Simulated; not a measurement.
All-electron atom: the bohrium ion Bh8+ in [Hg] 5f14 6p5 (not the ground configuration). Method: non-relativistic Kohn-Sham, PBE, spin-polarised, spherical densities, point nucleus; open shells are filled with parallel spins first (spin-orbit coupling, left out, can overturn this in heavy ions); relativity is left out, which matters for an element this heavy; computed with a radial shooting solver on a logarithmic mesh with Libxc functionals.

Radial electron density D(r) = 4 pi r^2 rho(r):

```
   r/bohr * D(r) (the largest magnitude, 206, reaches the edge; | marks zero)
 0.001115 |  *
 0.001287 |   *
 0.001487 |    *
 0.001717 |     *
 0.001983 |       *
  0.00229 |         *
 0.002645 |           *
 0.003055 |              *
 0.003528 |                *
 0.004074 |                    *
 0.004705 |                       *
 0.005434 |                           *
 0.006275 |                              *
 0.007247 |                                 *
  0.00837 |                                   *
 0.009666 |                                    *
  0.01116 |                                    *
  0.01289 |                                    *
  0.01489 |                                   *
   0.0172 |                                  *
  0.01986 |                                  *
  0.02293 |                                     *
  0.02649 |                                         *
  0.03059 |                                              *
  0.03533 |                                                   *
   0.0408 |                                                     *
   0.0475 |                                                     *
  0.05485 |                                                   *
  0.06335 |                                                *
  0.07316 |                                               *
  0.08449 |                                                  *
  0.09758 |                                                     *
   0.1127 |                                                      *
   0.1301 |                                                  *
   0.1503 |                                           *
   0.1736 |                                       *
   0.2005 |                                        *
   0.2315 |                                          *
   0.2674 |                                        *
   0.3088 |                                *
   0.3566 |                      *
   0.4118 |                *
   0.4756 |                *
   0.5493 |                 *
   0.6344 |                *
   0.7326 |             *
   0.8461 |         *
   0.9771 |      *
    1.128 |    *
    1.303 |  *
    1.505 | *
    1.738 |*
    2.007 *
    2.318 *
    2.677 *
    3.092 *
    3.571 *
    4.124 *
```

D(r) has 5 maxima, at r = 0.0106, 0.0435, 0.107, 0.239, 0.572 bohr, and minima at 0.0178, 0.0697, 0.182, 0.446 bohr, inside which lie 1.89, 11.33, 31.67, 62.00 electrons.

Timing: the calculation behind this took 0.53 s of wall time on one thread (processor not recorded).
